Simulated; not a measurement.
Program: an electronic-structure code. Geometries: PBE0-D4/def2-TZVP. ΔE: electronic, gas phase. CBS: MP2 limit from def2 TZ/QZ plus the TZ coupled-cluster correction, frozen cores. DFT in def2-TZVPP. For Se outer-core shells are correlated without core-valence functions, which leaves a few kJ/mol of doubt a bond. Scalar relativity is left out up to krypton. Each species was taken in one conformer, which may not be the lowest.

Reaction (redistribution): `OPN[SiH3]` + `F[SiH]1C[Se]1` → `[SiH3]NP` + `O[Si]1(F)C[Se]1`

`OPN[SiH3]`:

Z-matrix (Å, degrees):
```
Si
N 1 1.733
H 1 1.489 2 112.3
H 1 1.487 2 110.4 3 -119.9
H 1 1.482 2 106.7 3 120.0
P 2 1.690 1 124.3 3 -107.5
H 2 1.012 1 117.7 3 61.7
O 6 1.655 2 105.6 1 109.8
H 6 1.420 2 96.8 1 -154.9
H 8 0.961 6 110.1 2 -106.8
```

`F[SiH]1C[Se]1`:

Cartesian coordinates in Å:
```
F -1.702 -0.103 -1.313
Si -0.621 -0.570 -0.245
C 0.558 0.668 0.388
Se 1.504 -0.709 -0.797
H -1.255 -1.578 0.619
H 0.593 1.656 -0.060
H 0.923 0.637 1.409
```

`[SiH3]NP`:

Z-matrix (Å, degrees):
```
Si
N 1 1.726
H 1 1.486 2 108.0
H 1 1.488 2 110.7 3 120.3
H 1 1.488 2 110.7 3 -120.4
P 2 1.705 1 126.5 3 180.0
H 2 1.006 1 119.7 3 0.2
H 6 1.426 2 100.3 1 47.3
H 6 1.426 2 100.3 1 -47.0
```

`O[Si]1(F)C[Se]1`:

Cartesian coordinates in Å:
```
O -1.328 -1.261 0.047
Si -0.383 -0.024 -0.402
F -0.331 0.011 -1.989
C 1.108 0.333 0.555
Se -0.270 1.879 0.688
H -2.085 -1.485 -0.497
H 1.271 -0.126 1.525
H 2.018 0.673 0.072
```

CCSD(T)/CBS gives -0.74 eV.

(1) Another level gave -0.76 eV. Which?
A. HF/def2-TZVPP
B. r2SCAN-D4/def2-TZVPP
C. PBE/def2-TZVPP
D. PBE0/def2-TZVPP

Largest T1 diagnostic among the species: 0.013.

Answers

(1) B. r2SCAN-D4 -0.76, PBE0 -0.71, HF/def2-TZVPP -0.83, PBE -0.65 eV.

In def2-TZVPP, CCSD(T) changes the Hartree–Fock value by +0.05 eV (the triples alone add +0.02 eV) and MP2 changes it by +0.05 eV. From PBE to PBE0 (25 % exact exchange), in def2-TZVPP and without D4, ΔE moves by −0.06 eV.

CCSD(T)/CBS has its own doubt, a few kJ/mol and more with outer-core shells, so smaller differences from it don't rank the levels.

Wall times of runs on species here (7 to 10 atoms): PBE0-D4/def2-TZVPP single point (4 runs), 3 to 4.4 s each on 2 to 4 threads; r2SCAN-D4/def2-TZVPP single point (4 runs), 4.9 to 7.5 s each on 2 to 4 threads; PBE0-D4/def2-TZVP relaxation (4 runs), 31 to 69 s each on 2 to 4 threads; CCSD(T)/def2-TZVPP single point (4 runs), 47 s to 2.8 min each on 2 to 4 threads; PBE0-D4/def2-TZVP vibrational analysis (3 runs), 99 s to 2.9 min each on 2 threads. The processor was Arm Neoverse V1. The hosts were shared, and the program was a development build.
